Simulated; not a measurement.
Calculated with an electronic-structure code (gas phase, PBE0-D4/def2-TZVP geometries, no zero-point term in ΔE). CCSD(T)/CBS adds triple-zeta CCSD(T) − MP2 to the extrapolated MP2 energy (def2 sets, frozen cores). Functionals use def2-TZVPP. One conformer a species, not always the lowest.

Reaction (redistribution): `O[SiH](P)S` + `C[Si](C)(Cl)Cl` → `O[SiH](S)Cl` + `C[Si](C)(P)Cl`

```
             level  ΔE (eV)
              BLYP     0.05
SCS-MP2/def2-QZVPP     0.02
```

Question: What does CCSD(T)/CBS give? (Estimate.)

Answer: Computed: +0.03 eV. The listed levels differ from it by 0.02, -0.01 eV.

Largest T1 diagnostic among the species: 0.013.

Leaving LDA and LC-ωPBE aside and taking each functional with its dispersion term where it has one, the values, not all of them listed here, spread over 0.02 eV, from BHLYP-D4 to B97M-V.

CCSD(T)/CBS has its own doubt, a few kJ/mol and more with outer-core shells, so smaller differences from it don't rank the levels.

Wall times of runs on species here (7 to 13 atoms): LC-wPBE/def2-TZVPP single point (4 runs), 2.7 to 3.9 s each; PBE0-D4/def2-TZVP vibrational analysis (4 runs), 1.8 to 3.4 min each. They ran on 2 to 4 threads of Arm Neoverse V1 or Intel Xeon 6975P-C. The hosts were shared, and the program was a development build.
